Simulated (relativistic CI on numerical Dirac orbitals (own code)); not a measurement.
## Sensitivity of the levels of Bk65+ to α and to the nuclear radius

Computed by Dirac-Coulomb-Breit CI, KLI orbitals optimised for each configuration, derivatives by finite differences, unscaled Slater integrals, QED left out (own radial code, finite nucleus).

CI space (outside the closed core [Ar] 3d10): 4s2.4p2, 4s2.4p.4d, 4s.4p3, 4s2.4d2, 4p4, 4s2.4p.4f, 4s.4p2.4d, 4s2.4f2. Levels of other configurations are missing.

With x = (α/α₀)² − 1 an excitation energy changes as ω = ω₀ + qx; K = 2q/ω₀ is the relative enhancement. Terms are leading LS components, so labels can repeat. The field-shift factor is F = δν/δ⟨r²⟩ for the transition from the lowest level.

Lowest level 4s2.4p2 3P_0.

```csv
Level,ω₀ (cm⁻¹),q (cm⁻¹),K,F (GHz/fm²)
4s2.4p2 3P_1,3310070,4.906e+06,2.96,-3340
4s2.4p2 1D_2,3360219,4.9e+06,2.92,-3340
4s.4p3 3P°_2,4663949,5.311e+06,2.28,-24100
4s.4p3 3D°_1,4845317,5.287e+06,2.18,-23000
4s2.4p.4d 3F°_2,5243073,5.036e+06,1.92,-3260
4s2.4p.4d 3D°_1,5492549,5.072e+06,1.85,-4560
4s2.4p.4d 3P°_2,6039351,5.76e+06,1.91,-3430
4s2.4p.4d 3F°_3,6051126,5.768e+06,1.91,-3180
4s.4p2.4d 3D_1,6592070,5.462e+06,1.66,-24300
4s.4p2.4d 3D_2,6642194,5.507e+06,1.66,-24200
4s2.4p2 3P_2,6710567,9.776e+06,2.91,-6890
4s2.4p2 1S_0,6820906,9.818e+06,2.88,-6810
4s.4p2.4d 3D_3,7350955,6.178e+06,1.68,-23900
4s.4p2.4d 3F_2,7456545,6.19e+06,1.66,-24200
4s.4p3 3D°_2,7914230,1.018e+07,2.57,-27300
4s.4p3 3D°_3,8033013,1.02e+07,2.54,-27200
4s2.4p.4f 3G_3,8077161,5.767e+06,1.43,-3130
4s.4p3 3P°_0,8101792,1.018e+07,2.51,-26500
4s2.4p.4f 3F_2,8154281,5.803e+06,1.42,-3230
4s.4p3 3P°_1,8209918,1.02e+07,2.49,-26700
4s.4p3 1D°_2,8221226,1.017e+07,2.47,-25800
4s.4p3 3S°_1,8243497,1.019e+07,2.47,-27400
4s2.4p.4f 3D_3,8332756,5.976e+06,1.43,-3360
```

At this charge energies of transitions that change n are usually good to better than 1 %, and those within a shell (Δn = 0) to a few per cent.
